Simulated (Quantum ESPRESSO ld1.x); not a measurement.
ld1.x (Quantum ESPRESSO 7.5) input

```
 &input
    zed=101.0,
    iswitch=1,
    rel=2,
    dft='RXC-VWN',
    config='[Rn] 5f12',
    rel_dist='energy',
    lsmall=.true.,
    prefix='ld1',
    max_out_wfc=37,
    file_charge='ld1.rho',
 /
```

Command: `OMP_NUM_THREADS=1 ld1.x < ld1.in > ld1.out`

It prints (banner and zero overlaps left out):

```
     Program LD1 v.7.5 starts

     --------------------------- All-electron run ----------------------------

     dirac relativistic calculation

     atomic number is101.00
     dft =RXC-VWN   lsd =0 sic =0 latt =0  beta=0.20 tr2=1.0E-14
     Exchange-correlation= RXC-VWN
                           (   3   2   0   0   0   0   0)
     mesh =2153 r(mesh) =  99.57185 a.u. xmin = -8.00 dx = 0.00800
     1 Ry =  13.60569312 eV, c = 137.03599908

     n l j   nl                  e(Ry)          e(Ha)          e(eV)
     Spin orbit split results
     1 0 0.5 1S 1( 2.00)    -10660.4296     -5330.2148   -145042.5341
     2 0 0.5 2S 1( 2.00)     -2068.4092     -1034.2046    -28142.1411
     2 1 0.5 2P 1( 2.00)     -1999.0239      -999.5120    -27198.1062
     2 1 1.5 2P 1( 4.00)     -1553.4931      -776.7466    -21136.3511
     3 0 0.5 3S 1( 2.00)      -539.0517      -269.5259     -7334.1723
     3 1 0.5 3P 1( 2.00)      -507.8804      -253.9402     -6910.0644
     3 1 1.5 3P 1( 4.00)      -402.5427      -201.2713     -5476.8722
     4 0 0.5 4S 1( 2.00)      -145.9826       -72.9913     -1986.1944
     4 1 0.5 4P 1( 2.00)      -131.6182       -65.8091     -1790.7569
     4 1 1.5 4P 1( 4.00)      -102.8471       -51.4236     -1399.3067
     3 2 1.5 3D 1( 4.00)      -355.7944      -177.8972     -4840.8296
     3 2 2.5 3D 1( 6.00)      -335.6120      -167.8060     -4566.2341
     5 0 0.5 5S 1( 2.00)       -35.3835       -17.6918      -481.4175
     5 1 0.5 5P 1( 2.00)       -29.4300       -14.7150      -400.4151
     5 1 1.5 5P 1( 4.00)       -21.8553       -10.9276      -297.3561
     4 2 1.5 4D 1( 4.00)       -80.7917       -40.3959     -1099.2271
     4 2 2.5 4D 1( 6.00)       -75.6920       -37.8460     -1029.8425
     6 0 0.5 6S 1( 2.00)        -6.7052        -3.3526       -91.2283
     5 2 1.5 5D 1( 4.00)       -13.2956        -6.6478      -180.8960
     5 2 2.5 5D 1( 6.00)       -12.1732        -6.0866      -165.6250
     4 3 2.5 4F 1( 6.00)       -46.4671       -23.2336      -632.2176
     4 3 3.5 4F 1( 8.00)       -45.0351       -22.5176      -612.7343
     6 1 0.5 6P 1( 2.00)        -4.9061        -2.4531       -66.7515
     6 1 1.5 6P 1( 4.00)        -3.6919        -1.8459       -50.2303
     5 3 2.5 5F 1( 6.00)        -2.7236        -1.3618       -37.0569
     5 3 3.5 5F 1( 6.00)        -2.5565        -1.2782       -34.7824
     Averaged results
     1 0     1S 1( 2.00)    -10660.4296     -5330.2148   -145042.5341
     2 0     2S 1( 2.00)     -2068.4092     -1034.2046    -28142.1411
     2 1     2P 1( 6.00)     -1702.0034      -851.0017    -23156.9361
     3 0     3S 1( 2.00)      -539.0517      -269.5259     -7334.1723
     3 1     3P 1( 6.00)      -437.6552      -218.8276     -5954.6029
     4 0     4S 1( 2.00)      -145.9826       -72.9913     -1986.1944
     4 1     4P 1( 6.00)      -112.4375       -56.2187     -1529.7901
     3 2     3D 1(10.00)      -343.6850      -171.8425     -4676.0723
     5 0     5S 1( 2.00)       -35.3835       -17.6918      -481.4175
     5 1     5P 1( 6.00)       -24.3802       -12.1901      -331.7091
     4 2     4D 1(10.00)       -77.7319       -38.8659     -1057.5963
     6 0     6S 1( 2.00)        -6.7052        -3.3526       -91.2283
     5 2     5D 1(10.00)       -12.6222        -6.3111      -171.7334
     4 3     4F 1(14.00)       -45.6489       -22.8244      -621.0843
     6 1     6P 1( 6.00)        -4.0966        -2.0483       -55.7374
     5 3     5F 1(12.00)        -2.6281        -1.3141       -35.7572

     final scf error:  1.0E-15 reached in  32 iterations

     Etot =  -71482.993522 Ry,  -35741.496761 Ha, -972575.673371 eV

     Ekin =   92934.200788 Ry,   46467.100394 Ha, 1264434.216551 eV
     Encl = -189607.310481 Ry,  -94803.655240 Ha,-2579738.880276 eV
     Eh   =   26101.679487 Ry,   13050.839744 Ha,  355131.441096 eV
     Exc  =    -911.563316 Ry,    -455.781658 Ha,  -12402.450741 eV
```

Run on one thread of a shared host, so times are rough (Intel(R) Xeon(R) Processor @ 2.60GHz): 0.89 s of CPU time, 0.94 s wall, 32 iterations on 2153 mesh points.
